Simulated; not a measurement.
Kinetic energies: the exact non-interacting value of the Kohn-Sham orbitals and orbital-free approximations, as 100 (|E| - |E exact|)/|E exact|, negative where the magnitude is too small. Species: Cl10+ [He] 2s2 2p3; At78+ [He] 2s2 2p3; Zn+ [Ar] 3d10 4s1; Zr4+ [Kr]; At2+ [Hg] 6p3. All-electron calculation, non-relativistic Kohn-Sham, exchange-only PBE, spin-polarised, spherical densities, point nucleus. Program: a radial shooting solver on a logarithmic mesh with Libxc functionals. Every spin shell is full or empty, so the densities are truly spherical. Functionals are evaluated on that one density, not self-consistently.

functional         Cl10+    At78+      Zn+     Zr4+     At2+
exact (hartree)  400.480  11374.5  1777.46  3535.77  21264.5
Thomas-Fermi       -8.23    -7.89    -6.36    -5.67    -4.51
von Weizsacker    -28.91   -33.21   -50.63   -55.18   -65.31
TF + vW           +62.85   +58.90   +43.01   +39.15   +30.17
TF + vW/9          -0.33    -0.46    -0.87    -0.69    -0.66
LC94               +0.06    -0.05    -0.11    +0.07    +0.04
APBEK              +0.12    -0.01    -0.02    +0.14    +0.06
revAPBEK           +0.64    +0.46    +0.22    +0.34    +0.19
Perdew 92          -0.32    -0.45    -0.86    -0.68    -0.65
Thakkar            -0.03    -0.24    -0.56    -0.49    -0.78
Pearson            -2.59    -2.52    -1.30    -0.99    -0.81
LKT               +38.42   +35.70   +23.35   +20.97   +15.56
PG1               +32.22   +29.88   +18.49   +16.54   +12.13
DePristo-Kress     -0.45    -0.47    -0.20    -0.06    -0.19
Ernzerhof          +0.93    +0.77    -0.49    -0.36    -0.46

Timing: 5 timed runs behind this took 0.12 to 0.44 s of wall time each (median 0.26 s), on one thread (processor not recorded).
